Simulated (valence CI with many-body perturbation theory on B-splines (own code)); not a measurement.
## Lv77+: magnetic and hyperfine properties of the levels

Method: relativistic CI+MBPT: three valence electrons over a frozen Dirac-Fock core [Kr], a basis of 7 s, 7 p, 8 d, 6 f, 4 g, 1 h functions for each j, with the one-electron correlation potential Σ1 (screened to all orders), the two-electron term Σ2, the three-electron term Σ3, Breit, model QED; selected single and double excitations, second order for the rest, scaled by the run's own slope (own B-spline code, finite nucleus).

The last digits are not significant, and no measured levels were compared; by estimate large intervals hold to a few tenths of a per cent, small ones and those within an open d or f shell to about a per cent. Excitations out of the core, of the other parity, are not computed and may begin above about 265 eV (a cautious bound); beyond it only levels of the ground parity were kept, without lifetimes. The start configuration was taken from a lighter ion of the sequence.

A/g_I is the dipole constant over the nuclear g factor μ/I (μ in nuclear magnetons, uniformly magnetised nucleus), B/Q the quadrupole constant per barn. Both hold the static response of the core; the bare values leave it out. Large factors of s and p1/2 electrons are usually good to 5 to 10 %; those of open d and f shells near neutrality can be off by tens of per cent, and small factors of p3/2, d and f electrons come from cancelling terms and can be off by a factor of two or in sign, in half-filled shells by more. B is blank for J = 1/2, where it vanishes, and for nearly pure S terms. Energies count from the lowest level.

Levels are named by their leading jj configuration (3d3/2^4 stands for four electrons in 3d with j = 3/2), which in mixed levels can hold well under half, so a name can repeat and another be missing. Letters in brackets count levels of one name in rising energy.

| Level | E (Ry) | g | A/g_I (MHz) | A/g_I bare | B/Q (MHz/b) | B/Q bare |
| --- | --- | --- | --- | --- | --- | --- |
| (4d3/2^3) J=3/2 | 0.000 | 0.766 | 180000 | 181000 | -155000 | -151000 |
| (4d3/2^2 4d5/2) J=5/2 [a] | 13.542 | 1.059 | 95800 | 98900 | -88400 | -86400 |
| (4d3/2^2 4d5/2) J=3/2 | 13.824 | 1.139 | 74300 | 78300 | -14100 | -13500 |
| (4d3/2^2 4d5/2) J=9/2 | 14.079 | 1.013 | 112000 | 115000 | 142000 | 134000 |
| (4d3/2^2 4d5/2) J=7/2 | 14.132 | 1.022 | 108000 | 111000 | 62500 | 59300 |
| (4d3/2^2 4d5/2) J=1/2 | 14.133 | 1.747 | -104000 | -94300 |  |  |
| (4d3/2^2 4d5/2) J=5/2 [b] | 15.477 | 1.182 | 62200 | 66800 | 243000 | 233000 |
| (4d3/2 4d5/2^2) J=7/2 [a] | 27.540 | 1.141 | 70500 | 74300 | -40200 | -39400 |
| (4d3/2 4d5/2^2) J=9/2 | 27.842 | 1.120 | 79100 | 82900 | 19800 | 17300 |
| (4d3/2 4d5/2^2) J=3/2 [a] | 28.075 | 1.078 | 93400 | 96900 | -128000 | -122000 |
| (4d3/2 4d5/2^2) J=5/2 [a] | 28.239 | 1.342 | 9410 | 14900 | 133000 | 127000 |
| (4d3/2 4d5/2^2) J=1/2 | 28.247 | 1.563 | -60200 | -53100 |  |  |
| (4d3/2 4d5/2^2) J=11/2 | 28.334 | 1.077 | 91600 | 94900 | 274000 | 264000 |
| (4d3/2 4d5/2^2) J=7/2 [b] | 28.787 | 1.064 | 96700 | 100000 | 62700 | 61400 |
| (4d3/2 4d5/2^2) J=5/2 [b] | 28.848 | 1.055 | 101000 | 104000 | -45700 | -43900 |
| (4d3/2 4d5/2^2) J=3/2 [b] | 29.942 | 0.833 | 167000 | 168000 | 190000 | 183000 |

The run behind this took 27 s (wall time) on one thread of Intel Xeon at 2.3 GHz. The host was shared, so the time is rough.
